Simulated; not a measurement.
The gradient vanishes at this geometry of Ge2H3Si.

```xyz
6

Si    -0.9246    -0.0585     0.0280
Ge     1.4850     0.1714    -0.1517
Ge     0.2376     2.1032     0.0324
H     -1.7987    -0.2776     1.2282
H     -1.4665    -0.9084    -1.0839
H      2.4671    -1.0301    -0.0530
```
Charge 0, spin multiplicity 2.

Task: Minimum or saddle, according to PBE/def2-TZVP, unrestricted?

Result: Minimum. Modes (cm⁻¹): 160, 231, 260, 337, 366, 385 (the lowest ones). At this point <S²> = 0.76.
